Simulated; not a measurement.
Results of a calculation; reference values are marked as such.
Dynamic dipole polarisability and lines of the thorium ion Th4+, [Rn]. Code: a radial shooting solver on a logarithmic mesh with Libxc functionals. Model: scalar-relativistic Kohn-Sham, LB94 model potential, spin-unpolarised, spherical densities, finite nucleus; Fermi nuclear charge, rms radius of each element as measured or else 0.836 A^(1/3) + 0.57 fm. Time-dependent linear response with the Hartree and adiabatic LDA kernel, continuum included through the Sternheimer equations, no spin-orbit coupling, so fine structure and intercombination lines are absent. Lines are the poles of the dipole polarisability below minus the highest occupied eigenvalue, found on a grid refined at the orbital gaps; the lowest seven at most are given, and weak or close lines can be missed. The first line takes the name of the lowest orbital gap if no other gap lies below it; otherwise a line is named after a gap within 0.6 % of it, if that gap stands alone.

photon energy (eV),alpha (bohr^3)
0,7.735
1.017,7.744
7.122,8.195
13.226,9.637
19.331,13.72
25.435,39.79
31.539,-22.47
37.644,-5.448
43.748,-7.138
49.853,-4.366
55.957,-1.710

Lines (eV, oscillator strength): 25.787 (48.08 nm, 6p-7s), f = 0.0558; 28.043 (44.21 nm, unassigned), f = 6.78; 42.349 (29.28 nm, unassigned), f = 0.626; 49.136 (25.23 nm, unassigned), f = 0.0434; 49.281 (25.16 nm, unassigned), f = 0.126; 52.978 (23.40 nm, 6p-9d), f = 0.0282. Higher lines, where found, are left out when the end of the mesh affects them. Those listed give 87 % of the static polarisability (sum of f/w^2). Orbital energy gaps for comparison: 6p-6d 23.501 eV; 6p-7s 25.790 eV; 6p-7d 41.618 eV; 6p-8s 42.009 eV; 6p-8d 49.040 eV. At laser wavelengths: 1550 nm 7.740, 1064 nm 7.747, 780 nm 7.756, 532 nm 7.781, 355 nm 7.840, 266 nm 7.925, 193 nm 8.104 bohr^3.

Run time: the run behind this took 13 s (wall time) on one thread (processor not recorded).
